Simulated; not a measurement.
The same ligand exchange along the group Cl, Br, I.

Calculated with an electronic-structure code (gas phase, PBE0-D4/def2-TZVP geometries, no zero-point term in ΔE). CBS: MP2 limit from def2 TZ/QZ plus the TZ coupled-cluster correction, frozen cores. This one scheme is used for every species. Functionals use def2-TZVPP. def2 core potentials past Kr. For Br, I outer-core shells are correlated without core-valence functions, which leaves a few kJ/mol of doubt a bond. Scalar relativity is left out up to krypton. Each species was taken in one conformer, which may not be the lowest.

```
                                         reaction  PBE0-D4 (eV)  CCSD(T)/CBS(def2) (eV)
`[CH3][AlH][Cl]` + CH₃SH → `[CH3][AlH][S]C` + HCl          0.57                    0.60
`[CH3][AlH][Br]` + CH₃SH → `[CH3][AlH][S]C` + HBr          0.58                    0.61
  `[CH3][AlH][I]` + CH₃SH → `[CH3][AlH][S]C` + HI          0.50                    0.52
```

Largest T1 diagnostic: 0.010, for `[CH3][AlH][S]C`.

Wall-clock times of runs on species here: PBE0-D4/def2-TZVP vibrational analysis (8 runs), 1.5 s to 4.1 min each. They ran on 2 to 4 threads of AMD EPYC 7R13 or Intel Xeon 6975P-C (where recorded). Some shared hosts; development build.
